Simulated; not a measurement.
The berkelium ion Bk3+, 94 electrons, occupied as [Rn] 5f8. Calculated with a radial shooting solver on a logarithmic mesh with Libxc functionals: Dirac Kohn-Sham, PBEsol, spin-unpolarised, spherical densities, finite nucleus; open shells are shared between the two j in proportion to 2j + 1; Fermi nuclear charge, rms radius 5.82 fm (estimated from 0.836 A^(1/3) + 0.57 fm).

Normalised radial functions P(r) = r R(r) (large component), r in bohr:

```
   r/bohr * 6p3/2, o 5f7/2 (the largest magnitude, 0.989, reaches the edge; | marks zero, & curves that meet)
0.0005971                             &
0.0008027                             &
 0.001079                             &
 0.001439                             &
 0.001935                             &
 0.002602                             &
 0.003498                             &
 0.004666                             o*
 0.006273                             o*
 0.008434                             o *
  0.01125                             o *
  0.01512                             o  *
  0.02033                             o   *
  0.02712                             o    *
  0.03646                             o   *
  0.04902                             |o*
  0.06591                           * | o
   0.0879                        *    |   o
   0.1182                       *     |       o
   0.1589                            *|           o
   0.2119                             |      *      o
   0.2849                             |       *  o
   0.3831                            *|o
   0.5109                 &           |
   0.6869      o            *         |
   0.9236  o                          |      *
    1.242      o                      |                     *
    1.656             o               |                       *
    2.227                    o        |               *
    2.994                         o   |      *
    3.993                            o| *
    5.368                             &
```

6p3/2: eigenvalue -47.465 eV, 4 radial nodes at r = 0.0583, 0.163, 0.371, 0.829 bohr, <r> = 1.69 bohr, 90 % of the charge inside 2.43 bohr. 5f7/2: eigenvalue -30.882 eV, 1 radial node at r = 0.396 bohr, <r> = 1.18 bohr, 90 % of the charge inside 1.88 bohr.

Time and hardware: the run behind this took 0.26 s of wall time on one thread (processor not recorded).
